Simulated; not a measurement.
All-electron atom: Tb4+ in [Xe] 4f(5/2: 6, 7/2: 0) 6s1 (not the ground configuration).

Method: Dirac Kohn-Sham, relativistic LDA (MacDonald-Vosko exchange, VWN5 correlation), spin-unpolarised, spherical densities, finite nucleus; Fermi nuclear charge, rms radius 5.06 fm; computed with a radial shooting solver on a logarithmic mesh with Libxc functionals.

Energy parts (eV):
| part | energy |
|---|---|
| total | -317995.09 |
| kinetic | 346587.41 |
| electron-nucleus | -778586.32 |
| Hartree | 120165.23 |
| exchange-correlation | -6161.41 |

Orbitals (lengths in bohr, moments of r in powers of bohr; r(90%) holds 90 % of the orbital's charge):
orbital  occ.  eigenvalue (eV)  r(90%)      <r^4>   <1/r>
1s1/2       2        -51523.72  0.0391  1.080e-06   72.77
2s1/2       2        -8604.722   0.142  0.0001698   17.41
2p1/2       2        -8189.789   0.126  0.0001045   17.39
2p3/2       4        -7451.915   0.135  0.0001383   15.31
3s1/2       2        -1963.958   0.352   0.006556   6.353
3p1/2       2        -1781.706   0.345   0.005924   6.274
3p3/2       4        -1629.364   0.363   0.007300   5.745
3d3/2       4        -1312.516   0.335   0.005230   5.630
3d5/2       6        -1279.121   0.340   0.005580   5.498
4s1/2       2        -442.3562   0.776     0.1578   2.674
4p1/2       2        -370.5278   0.801     0.1773   2.572
4p3/2       4        -335.8725   0.843     0.2177   2.391
4d3/2       4        -216.6170   0.913     0.2975   2.183
4d5/2       6        -210.2322   0.928     0.3175   2.138
5s1/2       2        -100.5862    1.78      4.344   1.080
5p1/2       2         -78.9635    1.96      6.335  0.9795
5p3/2       4         -73.1867    2.06      7.809  0.9188
4f5/2       6         -66.9682    1.22      1.027   1.695
4f7/2       0         -65.9885    1.24      1.069   1.679
6s1/2       1         -35.3602    3.82      93.06  0.4778

The highest occupied level is 6s1/2 at -35.360 eV. The configuration is held as typed, so some empty levels lie below it. Summed over all electrons, <r^2> = 37.56 bohr^2, which gives a Langevin (diamagnetic) susceptibility term of -29.7 x 10^-6 cm^3/mol.

Run time: the run behind this took 0.13 s of wall time on one thread (processor not recorded).
